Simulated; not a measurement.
A set of 12 reactions (hydrogenolysis), with CCSD(T)/CBS values in kJ/mol:

| reaction | ΔE |
| --- | --- |
| `OC(F)(F)Cl` + H₂ → `OC(F)Cl` + H–F | -74.0 |
| `[SiH3]C#C[SiH2]Cl` + H₂ → `C#C[SiH3]` + `[SiH3]Cl` | 18.8 |
| `[BH2][AlH][SiH3]` + H₂ → `[BH2][AlH2]` + SiH₄ | -9.9 |
| `CBCC#CC` + H₂ → `C#CC` + `CBC` | -44.6 |
| `[F][AlH][CH](F)[SiH3]` + H₂ → `[F][AlH2]` + `FC[SiH3]` | -26.0 |
| `BCC[SiH2]Cl` + H₂ → `C[SiH2]Cl` + `BC` | -76.7 |
| `ClCI` + H₂ → `CCl` + HI | -73.5 |
| `C=C/C=C\F` + H₂ → `C=CF` + `C=C` | -27.1 |
| `C[O][Sn]([NH2])([F])[F]` + H₂ → `C[O][SnH]([NH2])[F]` + H–F | 35.2 |
| `C[SiH](F)Cl` + H₂ → `F[SiH2]Cl` + CH₄ | -10.5 |
| `C[SiH](N)O` + H₂ → `C[SiH2]N` + H₂O | 92.0 |
| `C=CCC(F)Cl` + H₂ → `FCCl` + `C=CC` | -39.1 |

Calculated with an electronic-structure code (gas phase, PBE0-D4/def2-TZVP geometries, no zero-point term in ΔE). CBS: MP2 limit from def2 TZ/QZ plus the TZ coupled-cluster correction, frozen cores. This one scheme is used for every species. Functionals use def2-TZVPP. B3LYP here is the variant with VWN-RPA as its local correlation; programs differ in this. Elements past krypton have def2 core potentials. For I, Sn outer-core shells are correlated without core-valence functions, which leaves a few kJ/mol of doubt a bond. One conformer a species, not always the lowest.

**Question.** Give the mean, mean absolute and largest difference (level minus CCSD(T)/CBS, kJ/mol) for: PBE-D4, r2SCAN-D4, PBE0-D4, B3LYP-D4, ωB97X-V, ωB97M-V, B2PLYP, r2SCAN, PBE0, CCSD(T)/def2-TZVPP, HF/def2-QZVPP, MP2/def2-QZVPP, HF/CBS(def2), CCSD/CBS(def2). (An estimate is asked.)

**Answer.** Computed: 
```csv
level,mean,mean absolute,largest
PBE-D4,5.9,6.9,16.1
r2SCAN-D4,5.7,6.9,19.7
PBE0-D4,0.7,4.9,9.1
B3LYP-D4,0.2,3.1,8.4
ωB97X-V,-0.9,4.3,16.5
ωB97M-V,-0.5,3.9,15.4
B2PLYP,-4.1,5.5,-10.5
r2SCAN,4.2,6.5,19.3
PBE0,-3.9,6.6,-12.4
CCSD(T)/def2-TZVPP,-1.7,2.6,-7.3
HF/def2-QZVPP,-21.8,22.5,-35.6
MP2/def2-QZVPP,4.2,5.0,11.2
HF/CBS(def2),-21.8,22.5,-35.5
CCSD/CBS(def2),-5.0,5.0,-7.6
```

The largest T1 diagnostic in the set is 0.014, for `C[O][Sn]([NH2])([F])[F]` (customary mark 0.02).

CCSD(T)/CBS is a level of theory with its own doubt, and the functionals carry their triple-zeta basis error, so these figures describe this set and don't rank the functionals.

Wall-clock times of runs on species here (2 to 15 atoms): PBE-D4/def2-TZVPP single point (36 runs), 0.1 to 4.7 s each on 2 to 4 threads; wB97X-V/def2-TZVPP single point (36 runs), 0.15 to 15 s each on 2 to 4 threads; CCSD(T)/def2-QZVPP single point (15 runs), 0.15 s to 3.7 min each on 2 to 4 threads, plus one NVIDIA H100 GPU for 4 of the runs; PBE0-D4/def2-TZVP vibrational analysis (33 runs), 0.15 s to 8.7 min each on 2 to 4 threads, plus one NVIDIA H100 GPU for one of the runs. They ran on various AMD EPYC, Arm Neoverse and Intel Xeon processors (where recorded). Some hosts and some GPUs were shared, so the times are rough. The program was a development build.
